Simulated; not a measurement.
Values are calculated unless marked as measured or tabulated.
All-electron atom: the actinium ion Ac61+ in [Ar] 3d10. Code: a radial shooting solver on a logarithmic mesh with Libxc functionals. Model: non-relativistic Kohn-Sham, LDA (Slater exchange, Perdew-Wang correlation), spin-unpolarised, spherical densities, point nucleus; relativity is left out, which matters for an element this heavy.

Unscreened Slater integrals over Kohn-Sham orbitals (eV).

F0(3d,3d): 173.53
F2(3d,3d): 89.785
F4(3d,3d): 58.094
F0(3d,3p): 158.12
F2(3d,3p): 75.487
G1(3d,3p): 78.103
G3(3d,3p): 52.855
F0(3d,3s): 152.59
G2(3d,3s): 55.035
F0(3d,2p): 219.07
F2(3d,2p): 68.787
G1(3d,2p): 65.355
G3(3d,2p): 37.827
F0(3p,3p): 149.10
F2(3p,3p): 75.233
F0(3p,3s): 144.54
G1(3p,3s): 92.200
F0(3p,2p): 196.94
F2(3p,2p): 50.052
G0(3p,2p): 19.380
G2(3p,2p): 21.569
F0(3s,3s): 140.86
F0(3s,2p): 184.94
G1(3s,2p): 18.689
F0(2p,2p): 413.21
F2(2p,2p): 198.29

The calculation behind this needed 0.08 s of wall time on one thread (processor not recorded).
